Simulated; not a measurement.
The multiplicity was assumed; other spin states weren't computed. def2 core potentials replace the inner electrons of W. The geometry has Oh symmetry (within 0.05 Å) and had no frequency check at the DFT level, so a distortion to lower symmetry isn't ruled out.

B3LYP has the VWN-RPA correlation part, as in Gaussian. 

Cartesian coordinates (Å):
```xyz
20

W      1.8951    -0.0036    -0.0001
W      0.0036     1.8951    -0.0001
W      0.0000     0.0002     1.8951
W     -1.8951     0.0035     0.0001
W     -0.0035    -1.8951     0.0001
W     -0.0001     0.0000    -1.8951
Br     1.8963     1.8891     1.8924
Br     1.8962     1.8890    -1.8926
Br     1.8890    -1.8960     1.8928
Br     1.8889    -1.8962    -1.8928
Br    -1.8891     1.8963     1.8924
Br    -1.8893     1.8961    -1.8925
Br    -1.8959    -1.8890     1.8928
Br    -1.8961    -1.8891    -1.8926
Br     4.5052    -0.0081    -0.0002
Br     0.0084     4.5052    -0.0001
Br     0.0002    -0.0002     4.5052
Br    -4.5052     0.0088     0.0001
Br    -0.0085    -4.5052     0.0002
Br    -0.0001    -0.0005    -4.5052
```
Charge -2, spin multiplicity 1.

### Question
Predict the HOMO and total energy from B3LYP-D3(BJ)/def2-SVPD // PBE-D3(BJ)/def2-SVP.

### Answer

```
Property               Value
------------  --------------
HOMO                -1.16 eV
total energy  -36438.2984 Ha
```
